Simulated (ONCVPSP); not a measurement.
**Before and after: ONCV potential for Pa**

| Quantity | Value |
| --- | --- |
| Element | protactinium (Pa) |
| Generator | ONCVPSP 4.0.1 |
| Type | optimised norm-conserving Vanderbilt (ONCV) |
| Functional | PBE |
| Relativity | fully relativistic |
| Frozen core | [Xe] 4f14 |
| Valence charge | 23 |
| Reference configuration | 5d10 5f2 6s2 6p6 6d1 7s1 (charge +1) |
| Partial waves | 6s+7s: rc 2.60 bohr, ncon 4, nbas 9, qcut 3.7 1/bohr, 2 projectors; 6p: rc 2.50 bohr, ncon 4, nbas 9, qcut 4.4 1/bohr, 1 projector; 5d+6d: rc 1.55 bohr, ncon 4, nbas 9, qcut 9.3 1/bohr, 2 projectors; 5f: rc 1.95 bohr, ncon 5, nbas 10, qcut 8.3 1/bohr, 2 projectors, debl 3.5 Ha |
| Local potential | polynomial inside 1.00 bohr (lpopt 3, dvloc0 1 Ha) |
| Core correction | Teter function fitted to the true core (icmod 2), fcfact 0.15 |

Open shells are filled in proportion to 2j + 1.

All-electron outer shells of the reference configuration (PBE, scalar-relativistic, ld1.x):

```csv
shell,level (eV),outermost node (bohr),outermost maximum (bohr)
5p,-202.86,0.41,0.71
5d,-99.05,0.43,0.82
6s,-51.64,0.80,1.39
6p,-28.36,0.91,1.65
7s,-9.12,1.79,3.41
5f,-8.26,0.45,1.11
6d,-7.81,1.10,2.40
```

Change: core correction Teter function fitted to the true core (icmod 2), fcfact 1.12.

Cutoffs: the cutoffs (Ha) at which the residual kinetic energy of the hardest occupied pseudo-wave falls to 1 and 0.1 mHa per electron; they do not see the model core or the augmentation charge, which bear on the density cutoff. Errors are all-electron minus pseudo energies relative to the spin-unpolarised reference configuration.

Question: How do hardness, ghosts and transferability respond?

Answer: The potential gets neither clearly harder nor softer (36 Ha and 40 Ha → 36 Ha and 40 Ha); both files keep a bound ghost (f, p, s); the errors of the 4 common tests hardly move. A model core, the more so a compact one, raises the density cutoff, which this test does not measure.

| quantity | base | changed |
| --- | --- | --- |
| cutoff, loose | 36 Ha | 36 Ha |
| cutoff, tight | 40 Ha | 40 Ha |
| bound ghosts | s, p3/2, f7/2, p1/2, f5/2 | s, p3/2, f7/2, p1/2, f5/2 |
| GHOST(+) flags under 300 eV | none | none |
| error for 5d10 5f2 6s2 6p6 6d1 7s2, meV [ΔE -6.60 eV] | -0.8 | -0.8 |
| error for 5d10 5f2 6s2 6p6 6d1 7s0, meV [ΔE 11.82 eV] | -2.0 | -2.0 |
| error for 5d10 5f2 6s2 6p6 6d0 7s0, meV [ΔE 29.67 eV] | -1.2 | -1.1 |
| error for 5d10 5f1 6s2 6p6 6d0 7s0, meV [ΔE 60.45 eV] | +107 | +108 |
| s: phases at 2.64 bohr within 0.05 rad from the reference energy up to (Ha; the scan ends near 5) | 2.2 | 2.2 |
| p3/2: phases at 2.53 bohr within 0.05 rad from the reference energy up to (Ha; the scan ends near 5) | 0.4 | 0.4 |
| p1/2: phases at 2.53 bohr within 0.05 rad from the reference energy up to (Ha; the scan ends near 5) | n/a | n/a |
| d5/2: phases at 1.57 bohr within 0.05 rad from the reference energy up to (Ha; the scan ends near 5) | to the end of the scan | to the end of the scan |
| d3/2: phases at 1.57 bohr within 0.05 rad from the reference energy up to (Ha; the scan ends near 5) | to the end of the scan | to the end of the scan |
| f7/2: phases at 1.98 bohr within 0.05 rad from the reference energy up to (Ha; the scan ends near 5) | to the end of the scan | to the end of the scan |
| f5/2: phases at 1.98 bohr within 0.05 rad from the reference energy up to (Ha; the scan ends near 5) | to the end of the scan | to the end of the scan |
| rms error of d²Exc/dni dnj with the model core, mHa | 3.56 | 3.48 |

 A true bound ghost makes a file unfit for plane-wave use even where its test errors are small: the radial tests pick states by their node count and pass the ghost by.

Two timed runs behind this took 11 s of wall time each, on one thread (processor not recorded).
